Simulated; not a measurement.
The numbers below are computed, except where a source is named.
Species: Ti VI. Configuration: [Ne] 3s2 3p5.

Code: a radial shooting solver on a logarithmic mesh with Libxc functionals. Model: non-relativistic Kohn-Sham, SCAN, spin-unpolarised, spherical densities, point nucleus; meta-GGA in the generalised Kohn-Sham scheme.

Energy parts (hartree):
total: -842.35539
kinetic: 841.72859
electron-nucleus: -1945.66489
Hartree: 301.29078
exchange-correlation: -39.70987

Orbitals (lengths in bohr, moments of r in powers of bohr; <r^-3> diverges for s and p1/2):
orbital  occ.  eigenvalue (hartree)      <r>  <r^-3>  <1/r>
1s          2             -181.4825  0.07019       -  21.52
2s          2             -22.78567   0.3261       -  4.517
2p          6             -19.48642   0.2900   259.1  4.439
3s          2              -5.00814   0.9614       -  1.457
3p          5              -4.07911   0.9974   34.82  1.364

The highest occupied level is 3p at -111.00 eV. The electron density at the nucleus is 7141 e/bohr^3. For comparison, the ionisation energy in NIST's Atomic Spectra Database is 119.53 eV (semi-empirical). In exact Kohn-Sham theory the highest level is minus the ionisation energy, but local and semilocal functionals leave it too shallow, through self-interaction and a potential that decays too fast; potentials with the right tail come closer. The density falls to 0.001 e/bohr^3 at r = 2.40 bohr. Summed over all electrons, <r^2> = 8.755 bohr^2, which gives a Langevin (diamagnetic) susceptibility term of -6.93 x 10^-6 cm^3/mol.

Beside tabulated values, note that spin-unpolarised runs miss the spin-polarisation part of the exchange energy of open shells.

Time and hardware: the calculation behind this took 0.06 s of wall time on one thread of Arm Neoverse V2. The host was shared, so the time is rough.
